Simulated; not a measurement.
Born–Oppenheimer molecular dynamics of C3H6FIn (11 atoms, charge 0, multiplicity 1). It goes on from the last frame of an earlier run, with new velocities.

Level of theory: RKS r2SCANh-D4/def2-SVP.

- ensemble: NVT, Nosé–Hoover chain
- time step: 1 fs
- steps asked: 150
- set temperature: 300 K
- thermostat: time constant 50 fs, chain length 1
- seed: 716942

First frame:

```xyz
11
Properties=species:S:1:pos:R:3
C -2.025 0.416 0.681
In 0.056 0.603 1.046
C 1.709 -0.053 -0.207
C 1.519 -0.715 -1.401
F 0.372 -1.185 -1.790
H -2.350 -0.567 0.403
H -2.453 1.091 -0.095
H -2.497 0.780 1.623
H 0.520 1.215 2.605
H 2.729 0.363 0.096
H 2.269 -0.837 -2.198
```

(1) What does the run give?

(2) What happens to the structure?

(3) How do temperature and energy run in time?

Answers

(1) The run went to its last step.

```
steps done                                               : 150
time covered                                             : 150 fs
mean temperature over the second half                    : 257 K
spread of the potential energy over the second half      : 4.5 meV per atom
mean potential energy of the second half above the start : -0.8 meV per atom
```

The conserved energy stayed within 0.69 meV per atom of its start (net change 0.022 meV per atom), so the integration is sound. The mean temperature of the second half is 14 % below the set value. A run of 0.15 ps of so small a system gives no equilibrium averages.

(2) The same pairs are bonded in the first frame and the last. Pairs count as bonded within 1.25 times the sum of covalent radii (0.12 Å more for H–H). Another seed would give other details.

(3) 
```
time (fs)  T (K)  potential energy less start (eV)  conserved less start (meV/atom)
      0.0    300                             0.000                             0.00
     12.0    375                            -0.091                            -0.12
     24.0    345                            -0.056                             0.41
     36.0    392                            -0.125                            -0.17
     48.0    320                            -0.048                             0.08
     60.0    283                            -0.013                             0.46
     72.0    319                            -0.071                             0.10
     84.0    290                            -0.053                            -0.30
     96.0    263                            -0.020                             0.40
    108.0    295                            -0.063                             0.10
    120.0    204                             0.041                            -0.06
    132.0    234                             0.020                             0.19
    144.0    288                            -0.024                             0.34
```

Time of the run: 16 min on 2 threads of Arm Neoverse N1 (shared host), peak memory 0.24 GiB.
